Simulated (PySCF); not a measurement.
Isomers of CH11NSi3.

All values: CAM-B3LYP/def2-SVPD (PySCF) at GFN2-xTB geometries, gas phase, one conformer each. Core orbitals are frozen in the response; Δα² is half the sum of the squared differences of the principal polarisabilities.

Question: Rank by polarisability anisotropy Δα, highest first.
A. `[SiH3:1][CH2:2][N:3]([SiH3:4])[SiH3:5]` with Si1–C2–N3–Si4 84°
B. `[CH3:1][SiH2:2][SiH2:3][NH:4][SiH3:5]` with C1–Si2–Si3–N4 164°, Si2–Si3–N4–Si5 47°
C. `[SiH3:1][CH2:2][NH:3][SiH2:4][SiH3:5]` with Si1–C2–N3–Si4 90°, C2–N3–Si4–Si5 52°
D. `[CH3:1][Si@@H:2]([SiH3:3])[SiH2:4][NH2:5]` with C1–Si2–Si4–N5 57°, Si2–Si4–N5–H -176° and 46°
E. `[CH3:1][SiH2:2][SiH2:3][SiH2:4][NH2:5]` with C1–Si2–Si3–Si4 -154°, Si2–Si3–Si4–N5 43°, Si3–Si4–N5–H -171° and 52°
F. `[CH3:1][SiH2:2][NH:3][SiH2:4][SiH3:5]` with C1–Si2–N3–Si4 -8°, Si2–N3–Si4–Si5 62°

Answer: E (5.68 Å³), D (4.44 Å³), B (4.14 Å³), C (3.65 Å³), F (2.91 Å³), A (2.57 Å³).

Question: Rank by dipole moment, lowest first.
A. `[SiH3:1][CH2:2][NH:3][SiH2:4][SiH3:5]` with Si1–C2–N3–Si4 90°, C2–N3–Si4–Si5 52°
B. `[CH3:1][SiH2:2][SiH2:3][SiH2:4][NH2:5]` with C1–Si2–Si3–Si4 -154°, Si2–Si3–Si4–N5 43°, Si3–Si4–N5–H -171° and 52°
C. `[CH3:1][Si@H:2]([NH2:3])[SiH2:4][SiH3:5]` with C1–Si2–N3–H 45° and -178°, C1–Si2–Si4–Si5 76°
D. `[CH3:1][SiH2:2][NH:3][SiH2:4][SiH3:5]` with C1–Si2–N3–Si4 -8°, Si2–N3–Si4–Si5 62°
E. `[CH3:1][N:2]([SiH3:3])[SiH2:4][SiH3:5]` with C1–N2–Si4–Si5 72°

Answer: D (0.43 D), E (0.59 D), A (0.90 D), B (1.18 D), C (1.38 D).

All values together:

```json
{"SMILES": "[SiH3]CN([SiH3])[SiH3]", "μ (D)": "0.43", "HOMO (eV)": "-7.96", "LUMO (eV)": "0.85", "α (Å³)": "14.57", "Δα (Å³)": "2.57"}
{"SMILES": "C[SiH2][SiH2][SiH2]N", "μ (D)": "1.18", "HOMO (eV)": "-8.69", "LUMO (eV)": "0.59", "α (Å³)": "16.03", "Δα (Å³)": "5.68"}
{"SMILES": "[SiH3]CN[SiH2][SiH3]", "μ (D)": "0.90", "HOMO (eV)": "-7.84", "LUMO (eV)": "0.65", "α (Å³)": "15.43", "Δα (Å³)": "3.65"}
{"SMILES": "C[SiH2][Si@@H](N)[SiH3]", "μ (D)": "1.22", "HOMO (eV)": "-8.65", "LUMO (eV)": "0.40", "α (Å³)": "15.93", "Δα (Å³)": "3.82"}
{"SMILES": "C[SiH2][SiH2]N[SiH3]", "μ (D)": "0.66", "HOMO (eV)": "-8.56", "LUMO (eV)": "0.37", "α (Å³)": "15.08", "Δα (Å³)": "4.14"}
{"SMILES": "C[Si@H]([SiH3])N[SiH3]", "μ (D)": "1.32", "HOMO (eV)": "-8.54", "LUMO (eV)": "0.76", "α (Å³)": "15.12", "Δα (Å³)": "2.93"}
{"SMILES": "CN([SiH3])[SiH2][SiH3]", "μ (D)": "0.59", "HOMO (eV)": "-8.05", "LUMO (eV)": "0.69", "α (Å³)": "15.11", "Δα (Å³)": "2.88"}
{"SMILES": "[SiH3]NC[SiH2][SiH3]", "μ (D)": "0.90", "HOMO (eV)": "-8.05", "LUMO (eV)": "0.77", "α (Å³)": "15.51", "Δα (Å³)": "3.68"}
{"SMILES": "C[Si@@H]([SiH3])[SiH2]N", "μ (D)": "1.39", "HOMO (eV)": "-8.70", "LUMO (eV)": "0.57", "α (Å³)": "15.98", "Δα (Å³)": "4.44"}
{"SMILES": "C[SiH2]N[SiH2][SiH3]", "μ (D)": "0.43", "HOMO (eV)": "-8.41", "LUMO (eV)": "0.58", "α (Å³)": "14.96", "Δα (Å³)": "2.91"}
{"SMILES": "C[Si@H](N)[SiH2][SiH3]", "μ (D)": "1.38", "HOMO (eV)": "-8.63", "LUMO (eV)": "0.58", "α (Å³)": "15.95", "Δα (Å³)": "4.17"}
{"SMILES": "[SiH3]NC([SiH3])[SiH3]", "μ (D)": "0.89", "HOMO (eV)": "-7.90", "LUMO (eV)": "0.76", "α (Å³)": "14.89", "Δα (Å³)": "2.88"}
```

Conformers: `[SiH3:1][CH2:2][N:3]([SiH3:4])[SiH3:5]` with Si1–C2–N3–Si4 84°; `[CH3:1][SiH2:2][SiH2:3][SiH2:4][NH2:5]` with C1–Si2–Si3–Si4 -154°, Si2–Si3–Si4–N5 43°, Si3–Si4–N5–H -171° and 52°; `[SiH3:1][CH2:2][NH:3][SiH2:4][SiH3:5]` with Si1–C2–N3–Si4 90°, C2–N3–Si4–Si5 52°; `[CH3:1][SiH2:2][Si@@H:3]([NH2:4])[SiH3:5]` with C1–Si2–Si3–N4 -65°, Si2–Si3–N4–H -48° and 174°; `[CH3:1][SiH2:2][SiH2:3][NH:4][SiH3:5]` with C1–Si2–Si3–N4 164°, Si2–Si3–N4–Si5 47°; `[CH3:1][Si@H:2]([SiH3:3])[NH:4][SiH3:5]` with C1–Si2–N4–Si5 176°; `[CH3:1][N:2]([SiH3:3])[SiH2:4][SiH3:5]` with C1–N2–Si4–Si5 72°; `[SiH3:1][NH:2][CH2:3][SiH2:4][SiH3:5]` with Si1–N2–C3–Si4 -148°, N2–C3–Si4–Si5 54°; `[CH3:1][Si@@H:2]([SiH3:3])[SiH2:4][NH2:5]` with C1–Si2–Si4–N5 57°, Si2–Si4–N5–H -176° and 46°; `[CH3:1][SiH2:2][NH:3][SiH2:4][SiH3:5]` with C1–Si2–N3–Si4 -8°, Si2–N3–Si4–Si5 62°; `[CH3:1][Si@H:2]([NH2:3])[SiH2:4][SiH3:5]` with C1–Si2–N3–H 45° and -178°, C1–Si2–Si4–Si5 76°; `[SiH3:1][NH:2][CH:3]([SiH3:4])[SiH3:5]` with Si1–N2–C3–Si4 43°.

Cost: 12 timed runs behind this (TDDFT CAM-B3LYP/def2-SVPD; inputs of 16 atoms) took 35 to 76 s of wall time each (median 41 s), on one thread of Arm Neoverse N1 or Arm Neoverse V2. The hosts were shared with other jobs.
